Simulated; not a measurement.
Consider the redistribution: `[F][GeH2][SiH3]` + `Cl[SiH]1CO[SiH2]1` → `[F][GeH2][SiH2]Cl` + `C1O[SiH2][SiH2]1`.

Gas-phase electronic energies from the program, PBE0-D4/def2-TZVP geometries. CCSD(T)/CBS is the MP2 limit (def2-TZVPP, def2-QZVPP) plus CCSD(T) − MP2 in def2-TZVPP, frozen cores. Functionals use def2-TZVPP. B3LYP here is the variant with VWN-RPA as its local correlation; programs differ in this. For Ge outer-core shells are correlated without core-valence functions, which leaves a few kJ/mol of doubt a bond. Scalar relativity is left out up to krypton. Each species was taken in one conformer, which may not be the lowest.

`[F][GeH2][SiH3]`:

```xyz
8

F    -1.190   -1.477   -1.335
Ge   -0.768    0.153   -0.852
Si    0.822   -0.054    0.913
H    -0.220    0.827   -2.122
H    -2.095    0.811   -0.433
H     0.213   -0.787    2.050
H     1.218    1.309    1.356
H     2.019   -0.782    0.422
```

`Cl[SiH]1CO[SiH2]1`:

```xyz
10

Cl   -1.277    0.930   -2.406
Si   -1.013    0.008   -0.586
C     0.595   -1.022   -0.415
O     1.158   -0.402    0.762
Si    0.263    0.973    1.099
H    -2.269   -0.728   -0.289
H     1.275   -0.910   -1.266
H     0.449   -2.089   -0.229
H    -0.176    1.006    2.520
H     0.996    2.235    0.809
```

`[F][GeH2][SiH2]Cl`:

Z-matrix (Å, degrees):
```
Ge
Si 1 2.389
F 1 1.748 2 106.4
H 1 1.540 2 113.4 3 115.7
H 1 1.537 2 113.7 3 -116.2
Cl 2 2.055 1 109.2 3 70.3
H 2 1.485 1 109.9 3 -170.9
H 2 1.482 1 110.7 3 -49.5
```

`C1O[SiH2][SiH2]1`:

```xyz
10

C     0.156    0.134   -1.229
O    -0.622    1.150   -0.555
Si   -0.674    0.730    1.064
Si    0.605   -1.026    0.243
H    -0.454   -0.340   -2.003
H     1.020    0.598   -1.714
H    -2.064    0.501    1.544
H    -0.066    1.772    1.938
H     2.057   -1.118    0.554
H     0.042   -2.401    0.158
```

**Question.** Is it downhill or uphill in electronic energy at CCSD(T)/CBS, and by how much? (An estimate is asked.)

**Answer.** The calculation gave: Uphill: ΔE = +0.10 eV.

**Question.** What do these levels give: PBE-D4, r2SCAN-D4, PBE0-D4, B3LYP-D4, ωB97X-V, ωB97M-V, B2PLYP, PBE, HF/def2-TZVPP, MP2/def2-TZVPP, MP2/CBS(def2), CCSD/CBS(def2)? (An estimate is asked.)

**Answer.** The program gave: PBE-D4 0.12, r2SCAN-D4 0.12, PBE0-D4 0.11, B3LYP-D4 0.12, ωB97X-V 0.11, ωB97M-V 0.11, B2PLYP 0.11, PBE 0.12, HF/def2-TZVPP 0.09, MP2/def2-TZVPP 0.11, MP2/CBS(def2) 0.11, CCSD/CBS(def2) 0.10 eV.

Largest T1 diagnostic among the species: 0.013.

Wall times of runs on species here (8 to 10 atoms): PBE-D4/def2-TZVPP single point (4 runs), 2 to 5 s each on 2 to 4 threads; B3LYP-D4/def2-TZVPP single point (4 runs), 3.5 to 9 s each on 2 to 4 threads; B97M-V/def2-TZVPP single point (3 runs), 4.2 to 16 s each on 2 to 4 threads; wB97M-V/def2-TZVPP single point (4 runs), 9.5 to 20 s each on 2 to 4 threads; PBE0-D4/def2-TZVP relaxation (4 runs), 20 to 46 s each on 2 to 4 threads; CCSD(T)/def2-TZVPP single point (4 runs), 7 s to 2.6 min each on 2 to 4 threads, plus one NVIDIA H100 GPU for one of the runs. They ran on various AMD EPYC and Arm Neoverse processors (where recorded). Some hosts and some GPUs were shared, and the program was a development build.
